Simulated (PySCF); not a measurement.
B(F)3(MeCN) (C2H3BF3N), SMILES N#CC.FB(F)F (of its parts, which are bonded in the computed structure), neutral, multiplicity 1. Atoms are numbered in the order given.

```xyz
10

B      0.0000     0.0000    -1.1966
F      1.3152    -0.1508    -1.4557
F     -0.5270     1.2144    -1.4557
F     -0.7882    -1.0636    -1.4557
C      0.0000     0.0000     3.2326
C      0.0000     0.0000     1.7792
N      0.0000     0.0000     0.6288
H     -0.5794     0.8580     3.6049
H      1.0328     0.0728     3.6049
H     -0.4534    -0.9308     3.6049
```

Geometry optimised at B3LYP-D3(BJ)/def2-SVP. The structure was generated by enumeration; whether it is a known compound was not checked.

These are PBE0/pcSseg-1 in PySCF values and carry that method's errors.

GIAO shieldings, no solvent; atoms alike by connectivity are averaged. δ = σ(ref) − σ: ¹¹B against BF3 (σ = 88.8 ppm); ¹⁹F against CFCl3 (σ = 167.2 ppm); ¹³C against TMS (σ = 186.3 ppm); ¹⁵N against NH3 (σ = 267.4 ppm); ¹H against TMS (σ = 31.56 ppm), references at their B3LYP-D3(BJ)/def2-TZVP geometries, non-relativistic.

Computed chemical shifts:
```csv
nucleus,atoms,count,δ (ppm)
¹¹B,B1,1,-10.7
¹⁹F,"F2, F3, F4",3,-148.7
¹³C,C6,1,114.2
¹³C,C5,1,3.4
¹⁵N,N7,1,250.9
¹H,"H8, H9, H10",3,2.48
```
